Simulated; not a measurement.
Results of a calculation; reference values are marked as such.
Bk48+, configuration [Kr] 4d10 4f3. Code: a radial shooting solver on a logarithmic mesh with Libxc functionals. Model: Dirac Kohn-Sham, PBE, spin-unpolarised, spherical densities, finite nucleus; open shells fill j = l - 1/2 first; Fermi nuclear charge, rms radius 5.82 fm (estimated from 0.836 A^(1/3) + 0.57 fm).

Radial electron density D(r) = 4 pi r^2 rho(r):

```
   r/bohr * D(r) (the largest magnitude, 190, reaches the edge; | marks zero)
 0.001106 |         *
 0.001429 |             *
 0.001845 |                 *
 0.002365 |                      *
 0.003055 |                            *
 0.003946 |                                  *
 0.005056 |                                       *
 0.006531 |                                           *
 0.008437 |                                            *
   0.0109 |                                          *
  0.01397 |                                       *
  0.01804 |                                      *
   0.0233 |                                          *
  0.02986 |                                                  *
  0.03858 |                                                      *
  0.04983 |                                                  *
  0.06437 |                                            *
  0.08249 |                                              *
   0.1066 |                                                   *
   0.1376 |                                           *
   0.1764 |                           *
   0.2278 |                          *
   0.2943 |                           *
   0.3802 |              *
   0.4872 |   *
   0.6293 *
   0.8129 *
    1.042 *
```

D(r) has 4 maxima, at r = 0.00798, 0.0392, 0.107, 0.267 bohr, and minima at 0.0168, 0.0692, 0.204 bohr, inside which lie 2.11, 10.93, 29.73 electrons.

Timing: the calculation behind this took 0.12 s on one thread (processor not recorded).
